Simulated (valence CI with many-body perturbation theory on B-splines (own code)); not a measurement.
## E1 transitions of Db92+

Level of theory: valence CI with perturbative core correlation (CI+MBPT): three valence electrons over a frozen Dirac-Fock core [Ne], a basis of 11 s, 11 p, 9 d, 7 f, 5 g, 2 h, 1 i functions for each j, with the one-electron correlation potential Σ1, the two-electron term Σ2, the three-electron term Σ3, Breit, model QED; selected CI, second order for the rest (own B-spline code, finite nucleus).

The last digits are not significant, and no measured levels were compared; by estimate large intervals hold to a few tenths of a per cent, small ones and those within an open d or f shell to about a per cent.

Lines 51 to 100 of 277 in falling wavelength, among levels below 427.43 Ry, chosen from the strongest by gf and those to the six lowest levels. Wavelengths and rates use the calculated energies. Electric multipoles are in the length gauge, E1 and E2 with the static RPA response of the core. Weak lines are less certain than strong ones. Lines between different terms over intervals too small for the method are left out, as are lines whose strength nearly cancels. Where a level lies close to another of its J and parity, the split of strength between their lines is uncertain. The highest levels of a list are the least certain.

Levels are named by their leading jj configuration (3d3/2^4 stands for four electrons in 3d with j = 3/2), which in mixed levels can hold well under half, so a name can repeat and another be missing. Letters in brackets count levels of one name in rising energy.

```csv
λ vac (nm),Upper,Lower,A (s⁻¹),S (a.u.) with core polarisation,S without
1.819,(3s 3p1/2 3d5/2) J=5/2 [b],(3s^2 3d3/2) J=3/2,3.43e+11,6.11e-03,6.15e-03
1.775,(3p1/2^2 3d5/2) J=5/2,(3s 3p1/2 3d3/2) J=3/2 [b],3.17e+11,5.25e-03,5.29e-03
1.767,(3s 3p3/2 3d5/2) J=3/2 [a],(3s 3p3/2^2) J=3/2,6.83e+11,7.44e-03,7.50e-03
1.764,(3p1/2 3p3/2 3d5/2) J=9/2,(3s 3p3/2 3d3/2) J=7/2,2.38e+11,6.46e-03,6.51e-03
1.751,(3p1/2 3p3/2 3d5/2) J=5/2 [a],(3s 3p3/2 3d3/2) J=5/2 [b],2.03e+11,3.22e-03,3.25e-03
1.740,(3s 3p3/2 3d5/2) J=3/2 [a],(3s 3p3/2^2) J=1/2,2.57e+11,2.67e-03,2.69e-03
1.732,(3s 3p1/2 3d5/2) J=5/2 [a],(3s 3p1/2 3p3/2) J=3/2 [b],2.57e+07,3.95e-07,3.99e-07
1.707,(3s 3d3/2 3d5/2) J=3/2 [b],(3s 3p3/2 3d3/2) J=1/2 [b],7.23e+11,7.10e-03,7.16e-03
1.704,(3s 3d3/2 3d5/2) J=7/2 [c],(3s 3p3/2 3d3/2) J=5/2 [c],1.66e+12,3.24e-02,3.26e-02
1.704,(3s 3d3/2 3d5/2) J=7/2 [a],(3s 3p3/2 3d3/2) J=7/2,1.34e+11,2.61e-03,2.63e-03
1.703,(3s 3d3/2 3d5/2) J=5/2 [b],(3s 3p3/2 3d3/2) J=5/2 [c],6.33e+11,9.26e-03,9.34e-03
1.685,(3s 3p1/2 3d5/2) J=3/2,(3s 3p1/2 3p3/2) J=1/2,1.45e+12,1.37e-02,1.38e-02
1.681,(3s 3p1/2 3d5/2) J=5/2 [a],(3s 3p1/2 3p3/2) J=5/2,5.61e+10,7.90e-04,7.97e-04
1.676,(3s 3d3/2 3d5/2) J=1/2,(3s 3p3/2 3d3/2) J=1/2 [b],1.66e+12,7.70e-03,7.77e-03
1.674,(3p1/2 3p3/2 3d5/2) J=3/2 [a],(3p1/2 3p3/2^2) J=3/2,7.94e+11,7.36e-03,7.42e-03
1.671,(3s 3d3/2 3d5/2) J=5/2 [a],(3s 3p3/2 3d3/2) J=5/2 [b],2.07e+11,2.86e-03,2.88e-03
1.665,(3s 3d3/2 3d5/2) J=5/2 [b],(3s 3p3/2 3d3/2) J=3/2 [b],1.01e+12,1.38e-02,1.39e-02
1.660,(3p1/2 3p3/2 3d5/2) J=5/2 [b],(3s 3p3/2 3d3/2) J=3/2 [a],3.51e+11,4.76e-03,4.79e-03
1.658,(3p1/2 3p3/2 3d5/2) J=1/2,(3p1/2 3p3/2^2) J=1/2,1.57e+12,7.06e-03,7.12e-03
1.658,(3s 3p3/2 3d5/2) J=1/2,(3s 3p3/2^2) J=1/2,2.09e+12,9.39e-03,9.47e-03
1.647,(3s 3p3/2 3d5/2) J=5/2 [a],(3s 3p3/2^2) J=5/2,1.46e+12,1.94e-02,1.96e-02
1.643,(3s 3d3/2 3d5/2) J=7/2 [b],(3s 3p3/2 3d3/2) J=5/2 [b],2.18e+12,3.83e-02,3.86e-02
1.642,(3s 3p3/2 3d5/2) J=3/2 [b],(3s 3p3/2^2) J=3/2,3.27e+11,2.86e-03,2.89e-03
1.637,(3p1/2 3p3/2 3d5/2) J=3/2 [b],(3p1/2 3p3/2^2) J=1/2,5.80e+11,5.02e-03,5.06e-03
1.636,(3s 3p3/2 3d5/2) J=5/2 [b],(3s 3p3/2^2) J=3/2,3.18e+12,4.12e-02,4.16e-02
1.636,(3s 3p1/2 3d5/2) J=5/2 [b],(3s 3p1/2 3p3/2) J=3/2 [b],1.09e+12,1.41e-02,1.42e-02
1.636,(3s 3d3/2 3d5/2) J=3/2 [b],(3s 3p3/2 3d3/2) J=3/2 [b],8.63e+11,7.45e-03,7.52e-03
1.636,(3s 3d3/2 3d5/2) J=3/2 [a],(3p1/2 3p3/2^2) J=1/2,8.61e+11,7.44e-03,7.51e-03
1.636,(3s 3d3/2 3d5/2) J=5/2 [a],(3s 3p3/2 3d3/2) J=3/2 [a],1.67e+12,2.16e-02,2.18e-02
1.629,(3p1/2 3p3/2 3d5/2) J=5/2 [a],(3s 3p3/2 3d3/2) J=5/2 [a],9.69e+11,1.24e-02,1.25e-02
1.628,(3s^2 3d5/2) J=5/2,(3s^2 3p3/2) J=3/2,2.04e+12,2.61e-02,2.63e-02
1.628,(3s 3p1/2 3d5/2) J=3/2,(3s 3p1/2 3p3/2) J=3/2 [b],3.42e+11,2.91e-03,2.94e-03
1.625,(3s 3p1/2 3d5/2) J=7/2,(3s 3p1/2 3p3/2) J=5/2,1.69e+12,2.87e-02,2.89e-02
1.623,(3s 3p3/2 3d5/2) J=7/2 [a],(3s 3p3/2^2) J=5/2,2.33e+12,3.94e-02,3.97e-02
1.620,(3p1/2^2 3d5/2) J=5/2,(3p1/2^2 3p3/2) J=3/2,1.15e+12,1.44e-02,1.46e-02
1.619,(3p1/2 3p3/2 3d5/2) J=5/2 [b],(3p1/2 3p3/2^2) J=3/2,2.32e+12,2.91e-02,2.94e-02
1.618,(3s 3p3/2 3d5/2) J=3/2 [b],(3s 3p3/2^2) J=1/2,1.60e+12,1.33e-02,1.35e-02
1.616,(3s 3p1/2 3d5/2) J=5/2 [a],(3s 3p1/2 3p3/2) J=3/2 [a],1.89e+12,2.36e-02,2.38e-02
1.607,(3s 3d3/2 3d5/2) J=7/2 [a],(3s 3p3/2 3d3/2) J=5/2 [a],2.05e+12,3.36e-02,3.39e-02
1.605,(3s 3p3/2 3d5/2) J=3/2 [a],(3s 3p3/2^2) J=5/2,3.45e+11,2.82e-03,2.84e-03
1.605,(3p1/2 3p3/2 3d5/2) J=3/2 [b],(3s 3p3/2 3d3/2) J=1/2 [a],7.77e+11,6.33e-03,6.39e-03
1.604,(3s 3d3/2 3d5/2) J=3/2 [a],(3s 3p3/2 3d3/2) J=1/2 [a],6.86e+11,5.59e-03,5.63e-03
1.591,(3s 3p1/2 3d5/2) J=5/2 [b],(3s 3p1/2 3p3/2) J=5/2,3.64e+11,4.34e-03,4.38e-03
1.583,(3s 3p1/2 3d5/2) J=3/2,(3s 3p1/2 3p3/2) J=5/2,4.50e+10,3.52e-04,3.55e-04
1.581,(3s 3d3/2 3d5/2) J=9/2,(3s 3p3/2 3d3/2) J=7/2,1.81e+12,3.53e-02,3.56e-02
1.576,(3s 3d3/2 3d5/2) J=5/2 [b],(3s 3p3/2 3d3/2) J=5/2 [b],2.60e+11,3.01e-03,3.04e-03
1.559,(3s 3d3/2 3d5/2) J=7/2 [c],(3s 3p3/2 3d3/2) J=7/2,3.15e+11,4.72e-03,4.76e-03
1.555,(3s 3p3/2 3d5/2) J=7/2 [b],(3s 3p3/2^2) J=5/2,9.53e+11,1.42e-02,1.43e-02
1.532,(3s 3p1/2 3d5/2) J=5/2 [b],(3s 3p1/2 3p3/2) J=3/2 [a],4.62e+09,4.92e-05,4.96e-05
1.525,(3s 3p1/2 3d5/2) J=3/2,(3s 3p1/2 3p3/2) J=3/2 [a],1.55e+11,1.08e-03,1.09e-03
```

Time and hardware: the run behind this took 76 s of wall time on one thread of Arm Neoverse V2. The host was shared with other jobs.
